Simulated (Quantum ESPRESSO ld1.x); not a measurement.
All-electron atom: Br14+ in [Ar] 3d3. Calculated with ld1.x of Quantum ESPRESSO 7.5: Dirac Kohn-Sham, relativistic LDA (MacDonald-Vosko exchange, VWN5 correlation), spin-unpolarised, spherical densities, point nucleus; open shells are shared between the two j in proportion to 2j + 1.

X-ray form factor f0, the Fourier transform of the density (f0(0) = 21):

sin(theta)/lambda (1/angstrom)  f0 (electrons)
0.05                                    20.937
0.1                                     20.748
0.15                                    20.441
0.2                                     20.022
0.25                                    19.503
0.3                                     18.898
0.4                                     17.489
0.5                                     15.925
0.6                                     14.325
0.8                                     11.400
1                                        9.165
1.25                                     7.366
1.5                                      6.314
2                                        5.021

Cost: the calculation behind this took 1.5 s (wall time) on one thread (processor not recorded).
